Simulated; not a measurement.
Reaction (ligand exchange at the Si–O bond): `[SiH3]OBCl` + `C#C[SeH]` → `C#C[Se][SiH3]` + `OBCl`

Calculated with an electronic-structure code (gas phase, PBE0-D4/def2-TZVP geometries, no zero-point term in ΔE). CBS: MP2 limit from def2 TZ/QZ plus the TZ coupled-cluster correction, frozen cores. This one scheme is used for every species. DFT in def2-TZVPP. B3LYP here is the variant with VWN-RPA as its local correlation; programs differ in this. HSE06 is defined as in plane-wave codes. For Se outer-core shells are correlated without core-valence functions, which leaves a few kJ/mol of doubt a bond. Scalar relativity is left out up to krypton. Each species was taken in one conformer, which may not be the lowest.

| level | ΔE (kcal/mol) | difference from CCSD(T)/CBS |
| --- | --- | --- |
| revPBE-D4 | 1.2 | -3.4 |
| r2SCAN-D4 | 4.0 | -0.6 |
| PBE0-D4 | 2.1 | -2.5 |
| r2SCANh-D4 | 4.0 | -0.6 |
| r2SCAN0-D4 | 4.0 | -0.6 |
| HSE06-D4 | 2.0 | -2.6 |
| CAM-B3LYP-D4 | 6.7 | 2.1 |
| ωB97X-V | 5.1 | 0.5 |
| PBE0 | 2.2 | -2.4 |
| B3LYP | 5.6 | 1.0 |
| r2SCAN0 | 4.1 | -0.5 |
| LC-ωPBE | 4.0 | -0.6 |
| HF/def2-SVP | 7.1 | 2.5 |
| MP2/def2-SVP | 3.7 | -0.9 |
| HF/CBS(def2) | 9.5 | 4.9 |
| CCSD/CBS(def2) | 5.3 | 0.7 |
| CCSD(T)/CBS | 4.6 | 0 |

Largest T1 diagnostic among the species: 0.012.

Leaving LDA and LC-ωPBE aside and taking each functional with its dispersion term where it has one, the values spread over 5.5 kcal/mol, from revPBE-D4 to CAM-B3LYP-D4. LDA lies +0.9 kcal/mol from PBE without D4. From BLYP to BHLYP (50 % exact exchange), in def2-TZVPP and without D4, ΔE moves by +2.0 kcal/mol. In def2-TZVPP, CCSD(T) changes the Hartree–Fock value by −3.6 kcal/mol (the triples alone add −0.7 kcal/mol) and MP2 changes it by −4.5 kcal/mol.

CCSD(T)/CBS has its own doubt, a few kJ/mol and more with outer-core shells, so smaller differences from it don't rank the levels.

Wall times of runs on species here (5 to 8 atoms): HSE06-D4/def2-TZVPP single point, 1.1 s; PBE0-D4/def2-TZVPP single point (4 runs), 0.95 to 4.2 s each; LC-wPBE/def2-TZVPP single point (3 runs), 1.5 to 6 s each; r2SCAN-D4/def2-TZVPP single point (4 runs), 1.6 to 6 s each; wB97X-V/def2-TZVPP single point (4 runs), 2.4 to 9.5 s each; PBE0-D4/def2-TZVP vibrational analysis (4 runs), 39 s to 3.2 min each. They ran on 2 threads of AMD EPYC 7B13 or Arm Neoverse V2 (where recorded). Some hosts were shared, and the program was a development build.
